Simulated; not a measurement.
Task: Coulomb parameter of the 5f shell of the plutonium ion Pu3+ in the model configuration [Rn] 5f4 6d1, as a second difference U = [E(n + 1) + E(n - 1) - 2 E(n)] / (1)^2 with all orbitals relaxed. "Bare": the charge of the atom changes with n. "Screened": the 6d shell takes up the change at fixed total charge, which measures U(5f,5f) + U(6d,6d) - 2 U(5f,6d). Method: scalar-relativistic Kohn-Sham, r2SCAN, spin-unpolarised, spherical densities, finite nucleus; meta-GGA in the generalised Kohn-Sham scheme; Fermi nuclear charge, rms radius 5.8948 fm; computed with a radial shooting solver on a logarithmic mesh with Libxc functionals. Estimate both.

Result: U(bare) = 14.374 eV, U(screened by 6d) = 2.391 eV, against the Slater integral F0(5f,5f) = 19.877 eV with frozen orbitals.

Run times: 5 timed runs behind this needed 0.2 to 0.23 s of wall time each (median 0.21 s), on one thread (processor not recorded).
